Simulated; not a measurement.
Reaction (formal exchange of groups at a B–C bond): `BC=C1CC1` + `CCC(C)=O` → `BCC(C)=O` + `CC=C1CC1`

Computed with an electronic-structure code on PBE0-D4/def2-TZVP structures; ΔE is electronic, products minus reactants. CCSD(T)/CBS adds triple-zeta CCSD(T) − MP2 to the extrapolated MP2 energy (def2 sets, frozen cores). DFT in def2-TZVPP. B3LYP here is the variant with VWN-RPA as its local correlation; programs differ in this. Each species was taken in one conformer, which may not be the lowest.

| level | ΔE (kJ/mol) | difference from CCSD(T)/CBS |
| --- | --- | --- |
| PBE-D4 | 17.6 | -1.1 |
| r2SCAN-D4 | 19.6 | 0.9 |
| PBE0-D4 | 17.8 | -0.9 |
| ωB97X-V | 18.2 | -0.5 |
| ωB97M-V | 19.2 | 0.5 |
| B2PLYP | 20.9 | 2.2 |
| PBE | 17.7 | -1.0 |
| r2SCAN | 19.7 | 1.0 |
| PBE0 | 18.0 | -0.7 |
| B3LYP | 20.6 | 1.9 |
| MP2/def2-TZVPP | 19.4 | 0.7 |
| SCS-MP2/def2-TZVPP | 19.9 | 1.2 |
| CCSD(T)/def2-TZVPP | 19.6 | 0.9 |
| MP2/def2-QZVPP | 18.8 | 0.1 |
| SCS-MP2/def2-QZVPP | 19.3 | 0.6 |
| MP2/CBS(def2) | 18.5 | -0.2 |
| CCSD(T)/CBS | 18.7 | 0 |

Largest T1 diagnostic among the species: 0.014.

CCSD(T)/CBS has its own doubt, a few kJ/mol and more with outer-core shells, so smaller differences from it don't rank the levels.

Wall-clock times of runs on species here (12 to 13 atoms): PBE-D4/def2-TZVPP single point (4 runs), 1.7 to 2.8 s each; PBE0-D4/def2-TZVP vibrational analysis (2 runs), 2.3 to 2.9 min each. They ran on 4 threads of various Arm Neoverse and Intel Xeon processors (where recorded). Some hosts were shared, and the program was a development build.
